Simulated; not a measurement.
CsF, quintet, at the geometry of the source list (a higher spin typed on purpose: for a closed-shell molecule this is an excited state) (core potentials on Cs).

Here is a job for the program.
Input:
```yaml
crystal:
  periodic: [false, false, false]
  atoms:
    - {symbol: Cs, position_ang: [-0.62190000, -0.51290000, -0.84010000]}
    - {symbol: F, position_ang: [0.62190000, 0.51290000, 0.84010000]}
basis:
  gaussian:
    orbitals: def2-SVP
hamiltonian:
  xc: pbe0
magnetization: {spin_polarized: false, initial_magnetization: 4}
```

### Question
Give the number of basis functions at the level PBE0/def2-SVP.

### Answer
38

### Question
Estimate the total energy that PBE0/def2-SVP returns for this input.

### Answer
-119.2078 Eh
